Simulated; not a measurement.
**Worked example: B(CH3)2F + C4H9O → B(CH3)2 + C4H9FO**

Species: B(CH3)2F, singlet; C4H9O `[CH2]COCC`, doublet; B(CH3)2, doublet; C4H9FO `CCOCCF`, singlet. A radical takes F: the energy is the difference in strength between the B–F bond broken and the C–F bond made.

Shapes, held fixed at every level: PBE0-D4/def2-TZVP. Flexible molecules stand in one conformer, not always the lowest. Programs: an electronic-structure code. Electronic energies: no zero-point or thermal term.

At CCSD(T)/CBS estimate; 1 Eh = 2625.50 kJ/mol:

| species | energy (Eh) |
| --- | --- |
| B(CH3)2F | -204.384010 |
| C4H9O | -232.714055 |
| B(CH3)2 | -104.438148 |
| C4H9FO | -332.572611 |

Q: Work out ΔE of the reaction at this level.

A: 
1. Products less reactants: (-104.438148) + (-332.572611) − [(-204.384010) + (-232.714055)] = 0.087306 Eh = +229.2 kJ/mol.

Other levels give +219.4 (PBE-D4/def2-TZVPP) to +231.3 kJ/mol (CCSD/def2-TZVPP). No measured value is set beside it here. Open shells run unrestricted. The CBS estimate extrapolates MP2 from def2-TZVPP and def2-QZVPP and adds CCSD(T) − MP2 in the triple-zeta set, cores frozen.

Time and hardware: 27 of the runs behind this (inputs of 9 to 15 atoms) took 1.2 s to 6.7 min of wall time each (median 6.5 s), on 2 to 8 threads of various AMD EPYC and Arm Neoverse processors (where recorded), plus one NVIDIA H100 GPU for 7 of the runs. Some hosts and some GPUs were shared with other jobs. The program was a development build.
